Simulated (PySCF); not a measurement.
# Static response to an electric field

2-fluorothioanisole, C7H7FS.
Cartesian coordinates in Å at the GFN2-xTB level; atoms count from 1:
```xyz
16
C7H7FS angstrom
C      2.938   -0.150    0.213
S      1.746   -1.258   -0.591
C      0.195   -0.483   -0.273
C      0.016    0.686    0.456
C     -1.253    1.208    0.644
C     -2.364    0.582    0.108
C     -2.207   -0.585   -0.623
C     -0.941   -1.100   -0.801
F     -0.793   -2.237   -1.511
H      3.912   -0.591    0.023
H      2.891    0.839   -0.234
H      2.755   -0.111    1.282
H      0.863    1.196    0.883
H     -1.367    2.117    1.215
H     -3.349    0.996    0.255
H     -3.049   -1.099   -1.057
```

Level: CAM-B3LYP/def2-SVPD (PySCF), static field, nuclei fixed, core orbitals frozen in the response. The polarisability tensor in these axes (au):

```
x   137.20  -9.36   2.35
y    -9.36  94.63  18.92
z     2.35  18.92  75.69
```

What are the eigenvalues, a third of the trace, and Δα (Δα² = ½Σ(αi − αj)² over the three pairs)?

Principal values 63.35, 104.96 and 139.21 au; mean 102.51 au = 15.19 Å³ = 16.90 × 10⁻⁴⁰ C²·m²/J; Δα = 65.81 au (64 % of the mean).

What is the dipole moment, and where does it point?

(0.43, 2.35, 1.51) D, 2.82 D in size, pointing from the negative to the positive side. Measured along this direction, the outermost atoms are F9 at the negative end and H14 at the positive end.

Sum over states: ᾱ = Σ f/ω², ω in Eh. What share falls to these 8 lowest TDDFT singlets (eV, f)? 5.00, 0.0490; 5.45, 0.2281; 5.58, 0.0030; 6.06, 0.0158; 6.18, 0.0006; 6.40, 0.1600; 6.68, 0.3706; 7.00, 0.0005.

They add up to 16.59 au, 16.2 % of the 102.51 au; the largest single term is 6.15 au, from the state at 6.68 eV. Terms in order: 1.45, 5.69, 0.07, 0.32, 0.01, 2.89, 6.15, 0.01 au. Higher excitations give the rest. The strengths listed sum to 0.828.

Rayleigh depolarisation ratio (linearly polarised light, static tensor)?

ρ = 3Δα²/(45ᾱ² + 4Δα²) = 12990.9/(472842 + 17321.2) = 0.0265.

What would n − 1 = 2πNα be for an ideal gas of these molecules at 350 K and 1 atm, electronic part alone?

N = p/kT = 2.0968 × 10¹⁹ cm⁻³, so n − 1 = 2π × N × 15.19 × 10⁻²⁴ cm³ = 2001 × 10⁻⁶ at long wavelengths, for an ideal gas.

Geometry: GFN2-xTB, one conformer, isolated molecule.

Cost: the TDDFT CAM-B3LYP/def2-SVPD run behind this (16 atoms in its input) needed 42 s of wall time on one thread (processor not recorded).
